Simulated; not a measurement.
Harmonic frequencies (cm⁻¹) at PBE0-D4/def2-TZVP from the program: 185, 193, 496, 510, 691, 708, 709, 721, 746, 905, 960, 1007, 1023, 1189, 1409, 1424, 2283, 3133, 3135, 3206, 3221.

Q: Which molecule is it?
A. `CC[Si]Cl`
B. `C=C[SiH2]Cl`
C. `ClC1C[SiH2]1`
D. `Cl[SiH]1CC1`

A: D.

Wall times of runs on species here: PBE0-D4/def2-TZVP vibrational analysis (4 runs), 86 s to 2.8 min each. They ran on 2 threads of Arm Neoverse V1 or Intel Xeon 6975P-C (where recorded). Some shared hosts; development build.
